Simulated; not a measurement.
Calculated with an electronic-structure code (gas phase, PBE0-D4/def2-TZVP geometries, no zero-point term in ΔE). CCSD(T)/CBS is the MP2 limit (def2-TZVPP, def2-QZVPP) plus CCSD(T) − MP2 in def2-TZVPP, frozen cores. Functionals use def2-TZVPP. HSE06 is defined as in plane-wave codes. def2 core potentials past Kr. For In outer-core shells are correlated without core-valence functions, which leaves a few kJ/mol of doubt a bond. Each species was taken in one conformer, which may not be the lowest.

Reaction (ligand exchange at the In–O bond): `N=C(O)[O][InH2]` + tert-butylamine → `CC(C)(C)[NH][InH2]` + `N=C(O)O`

`N=C(O)[O][InH2]`:

```xyz
9

N    -1.401   -0.231    0.720
C    -0.380    0.530    0.755
O    -0.344    1.529    1.653
O     0.724    0.535    0.037
In    1.189   -0.725   -1.474
H    -1.324   -0.949    0.008
H    -1.176    1.464    2.138
H     2.723   -0.267   -2.034
H    -0.011   -1.886   -1.804
```

`CC(C)(C)N`:

Z-matrix (Å, degrees):
```
C
C 1 1.523
H 1 1.092 2 111.0
H 1 1.092 2 110.3 3 -120.7
H 1 1.094 2 110.8 3 119.7
C 2 1.523 1 110.0 3 61.6
C 2 1.530 1 109.8 3 -59.2
N 2 1.464 1 107.4 3 178.2
H 6 1.092 2 110.3 1 59.1
H 6 1.094 2 110.8 1 178.8
H 6 1.092 2 111.0 1 -61.6
H 7 1.094 2 110.6 1 -179.3
H 7 1.094 2 111.7 1 60.5
H 7 1.094 2 110.6 1 -59.7
H 8 1.014 2 110.0 1 179.4
H 8 1.014 2 110.0 1 62.3
```

`CC(C)(C)[NH][InH2]`:

Z-matrix (Å, degrees):
```
C
C 1 1.531
H 1 1.092 2 110.2
H 1 1.094 2 110.5 3 -119.3
H 1 1.094 2 111.5 3 120.7
C 2 1.530 1 109.2 3 -179.3
C 2 1.520 1 109.3 3 -59.8
N 2 1.453 1 109.6 3 60.5
H 6 1.092 2 110.3 1 179.3
H 6 1.094 2 110.5 1 -61.4
H 6 1.094 2 111.5 1 58.5
H 7 1.093 2 111.0 1 -179.6
H 7 1.092 2 110.5 1 -59.8
H 7 1.093 2 111.1 1 60.0
In 8 2.015 2 133.6 1 -119.8
H 8 1.011 2 110.9 1 60.0
H 15 1.708 8 119.7 2 -0.2
H 15 1.716 8 111.3 2 179.9
```

`N=C(O)O`:

Cartesian coordinates in Å:
```
N -0.875 0.033 -0.721
C 0.044 0.098 0.144
O 0.027 1.007 1.116
O 1.148 -0.648 0.291
H -0.738 -0.704 -1.402
H -0.777 1.523 0.979
H 1.170 -1.309 -0.407
```

```tsv
level	ΔE (kJ/mol)
r2SCAN-D4	37.7
B97M-V	39.9
revPBE	39.9
PBE0	38.5
HSE06	38.4
LC-ωPBE	40.7
MP2/def2-QZVPP	30.6
HF/CBS(def2)	58.3
```

Q: What does CCSD(T)/CBS give? (An estimate is asked.)

A: The calculation gave: +35.1 kJ/mol. The listed levels differ from it by 2.6, 4.8, 4.8, 3.4, 3.3, 5.6, -4.5, 23.2 kJ/mol.

Largest T1 diagnostic among the species: 0.016.

The D4 term adds −5.9 kJ/mol with B3LYP and −3.5 kJ/mol with PBE0; it sums over pairs of atoms, weighted by their polarisabilities, and B3LYP, whose exchange is more repulsive, gets the larger term. At CCSD(T), def2-SVP lies −3.2 kJ/mol from the extrapolated value and def2-TZVPP −2.4 kJ/mol. In def2-TZVPP, CCSD(T) changes the Hartree–Fock value by −24.0 kJ/mol (the triples alone add −3.2 kJ/mol) and MP2 changes it by −28.0 kJ/mol.

B3LYP here is the variant with VWN-RPA as its local correlation; programs differ in this.

CCSD(T)/CBS has its own doubt, a few kJ/mol and more with outer-core shells, so smaller differences from it don't rank the levels.

Wall-clock times of runs on species here (7 to 18 atoms): LC-wPBE/def2-TZVPP single point (3 runs), 1.4 to 4.8 s each on 2 threads, plus one NVIDIA H100 GPU for one of the runs; r2SCAN-D4/def2-TZVPP single point (4 runs), 2.8 to 6.5 s each on 2 to 4 threads, plus one NVIDIA H100 GPU for one of the runs; CCSD(T)/def2-SVP single point (4 runs), 1.4 to 12 s each on 2 to 4 threads, plus one NVIDIA H100 GPU for one of the runs; MP2/def2-QZVPP single point (4 runs), 2.8 to 42 s each on 2 to 4 threads, plus one NVIDIA H100 GPU for 2 of the runs; CCSD(T)/def2-TZVPP single point (4 runs), 2.9 s to 10 min each on 2 to 4 threads, plus one NVIDIA H100 GPU for 2 of the runs; PBE0-D4/def2-TZVP vibrational analysis (3 runs), 47 s to 5.1 min each on 2 to 4 threads, plus one NVIDIA H100 GPU for one of the runs. They ran on AMD EPYC 7R13 or Arm Neoverse V2 (where recorded). Some hosts and some GPUs were shared, so the times are rough. The program was a development build.
